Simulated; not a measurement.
Compare A (`C=C1[SiH2]C1Br`) with its isomer B (`[SiH3]C#CCBr`).

Isolated molecules relaxed with PBE0-D4/def2-TZVP; ΔE leaves out vibrations. CCSD(T)/CBS is the MP2 limit (def2-TZVPP, def2-QZVPP) plus CCSD(T) − MP2 in def2-TZVPP, frozen cores. Functionals use def2-TZVPP. For Br outer-core shells are correlated without core-valence functions, which leaves a few kJ/mol of doubt a bond. Scalar relativity is left out up to krypton.

A:

Z-matrix (Å, degrees):
```
Si
C 1 1.823
C 1 1.870 2 47.7
H 1 1.480 2 122.1 3 101.0
H 1 1.477 2 118.1 3 -105.3
C 2 1.321 1 154.0 3 159.4
Br 3 1.930 1 125.7 2 -108.8
H 3 1.088 1 116.9 2 107.1
H 6 1.084 2 121.5 1 23.6
H 6 1.088 2 121.3 1 -155.6
```

B:

```xyz
10

Si    0.570   -0.557    2.135
C     0.145   -0.054    0.438
C    -0.138    0.275   -0.690
C    -0.469    0.679   -2.028
Br   -1.503   -0.690   -2.968
H    -0.675   -0.801    2.904
H     1.383   -1.797    2.095
H     1.350    0.527    2.783
H    -1.085    1.576   -2.038
H     0.423    0.843   -2.631
```

(1) Which isomer does CCSD(T)/CBS put lower? Give the gap. (Best estimate.)

(2) Give E(B) − E(A) in kcal/mol with HF/def2-TZVPP, PBE0-D4, ωB97M-V, PBE-D4, r2SCAN-D4, CCSD/def2-TZVPP, MP2/def2-TZVPP. (Estimate.)

Largest T1 diagnostic: 0.011.

Answers

(1) Computed: B, by 13.3 kcal/mol.

(2) The program gave: HF/def2-TZVPP -22.1, PBE0-D4 -7.8, ωB97M-V -11.4, PBE-D4 -7.1, r2SCAN-D4 -9.6, CCSD/def2-TZVPP -15.1, MP2/def2-TZVPP -14.8. None reverses the order clearly.

In def2-TZVPP, CCSD(T) changes the Hartree–Fock value by +8.2 kcal/mol (the triples alone add +1.1 kcal/mol) and MP2 changes it by +7.3 kcal/mol. The D4 term adds +1.9 kcal/mol with B3LYP and +0.9 kcal/mol with PBE0; it sums over pairs of atoms, weighted by their polarisabilities, and B3LYP, whose exchange is more repulsive, gets the larger term.

B3LYP here is the variant with VWN-RPA as its local correlation; programs differ in this.

Wall-clock times of runs on species here (10 atoms): PBE-D4/def2-TZVPP single point (2 runs), 2.8 to 3.1 s each; r2SCAN-D4/def2-TZVPP single point (2 runs), 6 to 6.5 s each; B97M-V/def2-TZVPP single point, 12 s; MP2/def2-QZVPP single point (2 runs), 32 to 35 s each; PBE0-D4/def2-TZVP relaxation (2 runs), 34 to 54 s each; CCSD(T)/def2-TZVPP single point (2 runs), 4.1 to 4.2 min each. They ran on 4 threads of Arm Neoverse V1 or Arm Neoverse V2. The hosts were shared with other jobs. The program was a development build.
